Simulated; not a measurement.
## Strength of the O–C bond: C5H8O2 → C3H5O + C2H3O

Species: C5H8O2 (allyl acetate) `C=CCOC(C)=O`, singlet; C3H5O `C=CC[O]`, doublet; C2H3O (acetyl radical) `C[C]=O`, doublet. 

Shapes, held fixed at every level: PBE0-D4/def2-TZVP. Flexible molecules stand in one conformer, not always the lowest. Programs: an electronic-structure code. Electronic energies: no zero-point or thermal term.

Problem. Estimate ΔE of this reaction.

Solution. The highest level, CCSD(T)/CBS estimate, gives ΔE = +443.5 kJ/mol; the levels span +412.7 to +443.5. The column of differences is taken from that level and isn't an error. No measured value is set beside it here. Open shells run unrestricted unless RO is named. The CBS estimate extrapolates MP2 from def2-TZVPP and def2-QZVPP and adds CCSD(T) − MP2 in the triple-zeta set, cores frozen.

```tsv
level	kind	ΔE (kJ/mol)	less CCSD(T)/CBS estimate
PBE-D4/def2-TZVPP	GGA	+421.1	-22.4
r2SCAN-D4/def2-TZVPP	meta-GGA	+412.7	-30.8
PBE0-D4/def2-TZVPP	global hybrid	+423.6	-19.9
wB97M-V/def2-TZVPP	range-separated hybrid	+433.8	-9.7
B2PLYP/def2-TZVPP	double hybrid	+417.5	-26.0
CCSD(T)/def2-TZVPP	coupled cluster or CI	+432.8	-10.7
CCSD/def2-TZVPP	coupled cluster or CI	+420.8	-22.7
CCSD(T)/CBS estimate	coupled cluster or CI	+443.5	0.0
```

Run times: 20 of the runs behind this (inputs of 6 to 15 atoms) needed 1.5 s to 3 min of wall time each (median 5.8 s), on 2 to 4 threads of AMD EPYC 7R13 (where recorded), plus one NVIDIA H100 GPU for 6 of the runs. Some hosts and some GPUs were shared, and the program was a development build.
